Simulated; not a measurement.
Question: These are the eigenvalues of the occupied orbitals of an atom or ion with whole-number occupations (hartree). Method: scalar-relativistic Kohn-Sham, PBE, spin-unpolarised, spherical densities, point nucleus; computed with a radial shooting solver on a logarithmic mesh with Libxc functionals.

1s: -4123.785
2s: -829.0885
2p: -706.3685
3s: -265.6385
3p: -231.2230
3d: -201.0087
4s: -116.7989
4p: -104.4553
4d: -92.54923

Which element is it, and in what charge state? The configuration may be excited.

Answer: Z = 90, thorium, charge +46: Th46+ in [Kr] 4d8. The list shows which subshells hold electrons but not how many an open one holds; the 1s level, -4123.8 hartree, gives Z - s = 90.8 by -(Z - s)^2/2, which with screening and relativity narrows Z to a few neighbours, and the depths of the outer levels then fix element, charge and occupations together.

Cost: the calculation behind this took 0.13 s of wall time on one thread (processor not recorded).
